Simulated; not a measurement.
A set of 12 reactions (isomerisation), with CCSD(T)/CBS values in kJ/mol:

```csv
reaction,ΔE
`[CH3][SnH2][SiH2]F` → `C[SiH](F)[SnH3]`,-21.9
`[CH3][Al]1[CH2][SiH2]1` → `C[SiH]1[CH2][AlH]1`,7.7
`CCNN` → `NCCN`,-88.0
`C1O[SiH2][GeH2][O]1` → `[OH][GeH]1[CH2]O[SiH2]1`,24.5
`O[SiH2][SiH]([SiH3])Cl` → `O[SiH2][SiH2][SiH2]Cl`,1.2
`C=[C](Cl)[AlH][SiH3]` → `C=[CH][AlH][SiH2]Cl`,-137.6
`CCCCCO` → `COC(C)(C)C`,16.8
`C[N](C)[SnH2][OH]` → `C[NH][SnH2][O]C`,30.7
`O/C=N/BF` → `OC1(F)BN1`,270.6
`CC(=N)C#N` → `C=C(N)C#N`,2.8
`N/C=C(\O)F` → `O=CNCF`,-85.8
`B1COCO1` → `OC1(O)BC1`,257.8
```

Program: an electronic-structure code. Geometries: PBE0-D4/def2-TZVP. ΔE: electronic, gas phase. CCSD(T)/CBS is the MP2 limit (def2-TZVPP, def2-QZVPP) plus CCSD(T) − MP2 in def2-TZVPP, frozen cores. Double bonds are as drawn, so ΔE can hold a change between cis and trans. DFT in def2-TZVPP. B3LYP here is the variant with VWN-RPA as its local correlation; programs differ in this. def2 core potentials past Kr. For Ge, Sn outer-core shells are correlated without core-valence functions, which leaves a few kJ/mol of doubt a bond. Scalar relativity is left out up to krypton. Each species was taken in one conformer, which may not be the lowest.

Question: Give the mean, mean absolute and largest difference (level minus CCSD(T)/CBS, kJ/mol) for: PBE-D4, r2SCAN-D4, PBE0-D4, B3LYP-D4, ωB97X-V, ωB97M-V, B2PLYP, PBE0, B3LYP, MP2/def2-TZVPP, CCSD/def2-TZVPP, HF/def2-QZVPP, MP2/def2-QZVPP, SCS-MP2/def2-QZVPP. (An estimate is asked.)

Answer: Computed: 
```json
{"level": "PBE-D4", "mean": "-1.5", "mean absolute": "5.6", "largest": "-16.3"}
{"level": "r2SCAN-D4", "mean": "-1.3", "mean absolute": "4.4", "largest": "-9.0"}
{"level": "PBE0-D4", "mean": "-1.6", "mean absolute": "4.6", "largest": "-11.4"}
{"level": "B3LYP-D4", "mean": "0.5", "mean absolute": "4.7", "largest": "12.4"}
{"level": "ωB97X-V", "mean": "-1.2", "mean absolute": "4.6", "largest": "-11.3"}
{"level": "ωB97M-V", "mean": "-1.4", "mean absolute": "3.0", "largest": "-7.8"}
{"level": "B2PLYP", "mean": "0.6", "mean absolute": "3.9", "largest": "13.5"}
{"level": "PBE0", "mean": "-1.4", "mean absolute": "5.0", "largest": "-10.7"}
{"level": "B3LYP", "mean": "0.8", "mean absolute": "5.0", "largest": "14.0"}
{"level": "MP2/def2-TZVPP", "mean": "-0.3", "mean absolute": "2.5", "largest": "-9.2"}
{"level": "CCSD/def2-TZVPP", "mean": "0.9", "mean absolute": "2.8", "largest": "5.8"}
{"level": "HF/def2-QZVPP", "mean": "2.3", "mean absolute": "11.3", "largest": "31.6"}
{"level": "MP2/def2-QZVPP", "mean": "-0.8", "mean absolute": "2.5", "largest": "-6.3"}
{"level": "SCS-MP2/def2-QZVPP", "mean": "0.4", "mean absolute": "2.8", "largest": "-9.3"}
```

The largest T1 diagnostic in the set is 0.015, for `O/C=N/BF` (customary mark 0.02).

CCSD(T)/CBS is a level of theory with its own doubt, and the functionals carry their triple-zeta basis error, so these figures describe this set and don't rank the functionals.

Wall times of runs on species here (8 to 18 atoms): PBE-D4/def2-TZVPP single point (24 runs), 1 to 4.3 s each on 2 to 4 threads, plus one NVIDIA H100 GPU for 4 of the runs; B3LYP-D4/def2-TZVPP single point (24 runs), 1.6 to 8.5 s each on 2 to 4 threads, plus one NVIDIA H100 GPU for 4 of the runs; wB97X-V/def2-TZVPP single point (24 runs), 2.2 to 14 s each on 2 to 4 threads, plus one NVIDIA H100 GPU for 4 of the runs; wB97M-V/def2-TZVPP single point (24 runs), 3.2 to 20 s each on 2 to 4 threads, plus one NVIDIA H100 GPU for 4 of the runs; PBE0-D4/def2-TZVP relaxation (24 runs), 7.5 s to 2 min each on 2 to 4 threads, plus one NVIDIA H100 GPU for 4 of the runs; PBE0-D4/def2-TZVP vibrational analysis (12 runs), 48 s to 3.7 min each on 2 to 4 threads. They ran on various AMD EPYC, Arm Neoverse and Intel Xeon processors (where recorded). Some hosts and some GPUs were shared, and the program was a development build.
